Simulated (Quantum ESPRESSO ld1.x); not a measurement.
All-electron atom: Am72+ in [Ar] 3d5. Calculated with ld1.x of Quantum ESPRESSO 7.5: scalar-relativistic Kohn-Sham, LDA (Slater exchange, VWN5 correlation), spin-polarised, spherical densities, point nucleus; open shells are filled with parallel spins first.

Unscreened Slater integrals over Kohn-Sham orbitals (hartree). They are taken over the spin-up orbitals.

F0(3d,3d): 7.2559
F2(3d,3d): 3.7501
F4(3d,3d): 2.4260
F0(3d,3p): 6.7630
F2(3d,3p): 3.2431
G1(3d,3p): 3.4624
G3(3d,3p): 2.3197
F0(3d,3s): 6.8510
G2(3d,3s): 2.8571
F0(3d,2p): 9.1843
F2(3d,2p): 2.7729
G1(3d,2p): 2.6172
G3(3d,2p): 1.5055
F0(3p,3p): 6.4876
F2(3p,3p): 3.2244
F0(3p,3s): 6.5463
G1(3p,3s): 4.2649
F0(3p,2p): 8.6213
F2(3p,2p): 2.2025
G0(3p,2p): 0.89659
G2(3p,2p): 0.98757
F0(3s,3s): 6.6220
F0(3s,2p): 8.6420
G1(3s,2p): 0.91539
F0(2p,2p): 17.876
F2(2p,2p): 8.3800

Derived for the open shells (J is the average intra-shell exchange parameter used in DFT+U). 3d: Racah B = F2/49 - 5 F4/441 = 0.04903 hartree, C = 35 F4/441 = 0.1925 hartree, C/B = 3.93, F4/F2 = 0.647, J = (F2 + F4)/14 = 0.4411 hartree.

Run time: the run behind this took 0.76 s of wall time on one thread (processor not recorded).
